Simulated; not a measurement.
Results of a calculation; reference values are marked as such.
Task: No9+, configuration [Rn] 5f7. Level of theory: Dirac Kohn-Sham, relativistic LDA (MacDonald-Vosko exchange, VWN5 correlation), spin-unpolarised, spherical densities, finite nucleus; open shells fill j = l - 1/2 first; Fermi nuclear charge, rms radius 5.9 fm (estimated from 0.836 A^(1/3) + 0.57 fm) (a radial shooting solver on a logarithmic mesh with Libxc functionals).

Spin-orbit splittings of the eigenvalues, e(l+1/2) - e(l-1/2), with zeta = 2 splitting/(2l+1) and mean radii in bohr:

shell  occ.  splitting (eV)  zeta (eV)  <r> j=l-1/2  <r> j=l+1/2
2p        6            6370       4247      0.03829      0.04991
3p        6            1509       1006       0.1174       0.1381
3d       10           287.5      115.0       0.1183       0.1242
4p        6           414.4      276.3       0.2675       0.3068
4d       10           73.23      29.29       0.2995       0.3106
4f       14           20.71      5.918       0.2919       0.2972
5p        6           111.7      74.48       0.5592       0.6379
5d       10           17.06      6.823       0.6859       0.7107
5f        7           3.241     0.9259       0.8584       0.8737
6p        6               ?          ?        1.181        1.342

Estimate the 6p splitting.

Result: 25.44 eV (zeta = 16.96 eV).

Timing: the calculation behind this needed 0.17 s on one thread (processor not recorded).
